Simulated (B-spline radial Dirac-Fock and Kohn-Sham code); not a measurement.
**Form factor and incoherent scattering function of Pu**

System: atomic plutonium, configuration [Rn] 5f5 7s2 7p1 (not the ground configuration).

These are calculated numbers from a radial atomic solver; the model is relativistic Hartree-Fock (Dirac-Fock) wave functions, averaged over the configuration. f₀ is the Fourier transform of the spherical electron density, S the Waller-Hartree incoherent function, and s = sin θ/λ. The electron scattering factor follows from the Mott-Bethe formula f_e = 0.023934 Å⁻¹·(Z − f₀)/s².

| s (Å⁻¹) | f₀ | S | f_e (Å) |
| --- | --- | --- | --- |
| 0 | 94.000 | 0.000 | – |
| 0.1 | 87.921 | 6.178 | 14.550 |
| 0.12 | 86.172 | 7.563 | 13.011 |
| 0.14 | 84.411 | 8.896 | 11.709 |
| 0.17 | 81.751 | 10.818 | 10.144 |
| 0.2 | 79.072 | 12.649 | 8.932 |
| 0.24 | 75.509 | 14.957 | 7.684 |
| 0.28 | 72.035 | 17.160 | 6.706 |
| 0.33 | 67.935 | 19.809 | 5.728 |
| 0.4 | 62.780 | 23.258 | 4.670 |
| 0.47 | 58.294 | 26.341 | 3.869 |
| 0.56 | 53.314 | 29.921 | 3.105 |
| 0.66 | 48.550 | 33.621 | 2.497 |
| 0.79 | 43.277 | 38.061 | 1.945 |
| 0.94 | 38.230 | 42.664 | 1.511 |
| 1.11 | 33.530 | 47.189 | 1.175 |
| 1.32 | 28.737 | 51.718 | 0.896 |
| 1.57 | 24.055 | 55.990 | 0.679 |
| 1.87 | 19.753 | 60.308 | 0.508 |
| 2.22 | 16.407 | 64.737 | 0.377 |
| 2.64 | 14.013 | 69.336 | 0.275 |
| 3.14 | 12.089 | 73.710 | 0.199 |
| 3.73 | 10.065 | 77.458 | 0.144 |

f₀ starts at the number of electrons, 94, and has fallen to half at s ≈ 0.70 Å⁻¹. The sum of ⟨r²⟩ over the electrons is 123.3 bohr². It fixes the forward electron scattering factor, f_e(0) = (a₀/3)Σ⟨r²⟩ = 21.745 Å.
